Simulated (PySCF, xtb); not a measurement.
Al2(mu-Me)2(Me)4 (C₆H₁₈Al₂), SMILES [CH3][Al]([CH3])[CH3].[CH3][Al]([CH3])[CH3] (of the two monomers; the molecule is their bridged dimer), neutral, multiplicity 1.

GFN2-xTB run with xtb at its own geometry gives an orbital gap of 5.52 eV and a dipole moment of 0.52 D.

Geometry: PBE-D3(BJ)/def2-SVP. The isomer is the one that the SMILES or the coordinates give; other isomers of the formula were not compared.

Q: What does CAM-B3LYP/def2-SVP (PySCF) give? (The exact figures need the calculation; the answer reports its results.)

A: gap 10.55 eV (levels -8.81 and 1.75 eV), dipole 0.19 D.
